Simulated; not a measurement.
Cf, 98 electrons, occupied as [Rn] 5f10 7s2.

Calculated with a radial shooting solver on a logarithmic mesh with Libxc functionals: Dirac Kohn-Sham, LDA (Slater exchange, Perdew-Wang correlation), spin-unpolarised, spherical densities, point nucleus; open shells are shared between the two j in proportion to 2j + 1.

Energy parts (Ry):
| part | energy |
|---|---|
| total | -66185.8659 |
| kinetic | 84516.2401 |
| electron-nucleus | -174117.2498 |
| Hartree | 24462.0688 |
| exchange-correlation | -1046.9250 |

Orbitals (lengths in bohr, moments of r in powers of bohr; <r^-3> diverges for s and p1/2; r(90%) holds 90 % of the orbital's charge):
| orbital | occ. | eigenvalue (Ry) | <r^-3> | <r^4> | r(90%) |
|---|---|---|---|---|---|
| 1s1/2 | 2 | -9948.448 | - | 1.383e-07 | 0.0231 |
| 2s1/2 | 2 | -1903.936 | - | 0.00001815 | 0.0813 |
| 2p1/2 | 2 | -1839.091 | - | 0.00001019 | 0.0700 |
| 2p3/2 | 4 | -1451.911 | 44540 | 0.00002159 | 0.0848 |
| 3s1/2 | 2 | -490.0178 | - | 0.0006453 | 0.198 |
| 3p1/2 | 2 | -460.6427 | - | 0.0005412 | 0.190 |
| 3p3/2 | 4 | -369.9485 | 11360 | 0.0009335 | 0.217 |
| 3d3/2 | 4 | -324.7941 | 2036 | 0.0005805 | 0.194 |
| 3d5/2 | 6 | -307.1176 | 1506 | 0.0006754 | 0.201 |
| 4s1/2 | 2 | -129.2106 | - | 0.01270 | 0.413 |
| 4p1/2 | 2 | -115.7657 | - | 0.01273 | 0.415 |
| 4p3/2 | 4 | -91.35449 | 3103 | 0.02072 | 0.468 |
| 4d3/2 | 4 | -70.38689 | 529.6 | 0.02091 | 0.471 |
| 4d5/2 | 6 | -66.01264 | 380.1 | 0.02380 | 0.486 |
| 4f5/2 | 6 | -38.35945 | 97.58 | 0.02277 | 0.482 |
| 4f7/2 | 8 | -37.16034 | 90.51 | 0.02421 | 0.490 |
| 5s1/2 | 2 | -29.44284 | - | 0.2108 | 0.831 |
| 5p1/2 | 2 | -23.97465 | - | 0.2460 | 0.865 |
| 5p3/2 | 4 | -17.72968 | 788.9 | 0.4067 | 0.980 |
| 5d3/2 | 4 | -9.80490 | 114.5 | 0.6414 | 1.10 |
| 5d5/2 | 6 | -8.87916 | 80.56 | 0.7446 | 1.14 |
| 5f5/2 | 4.28571 | -0.36919 | 10.27 | 8.063 | 1.92 |
| 5f7/2 | 5.71429 | -0.25035 | 9.104 | 11.10 | 2.03 |
| 6s1/2 | 2 | -4.13416 | - | 5.248 | 1.86 |
| 6p1/2 | 2 | -2.53081 | - | 8.762 | 2.11 |
| 6p3/2 | 4 | -1.57546 | 110.8 | 18.61 | 2.55 |
| 7s1/2 | 2 | -0.30805 | - | 471.8 | 5.76 |

The highest occupied level is 5f7/2 at -3.406 eV. The density falls to 0.001 e/bohr^3 at r = 5.06 bohr. Summed over all electrons, <r^2> = 90.24 bohr^2, which gives a Langevin (diamagnetic) susceptibility term of -71.5 x 10^-6 cm^3/mol.

The run behind this took 0.28 s of wall time on one thread (processor not recorded).
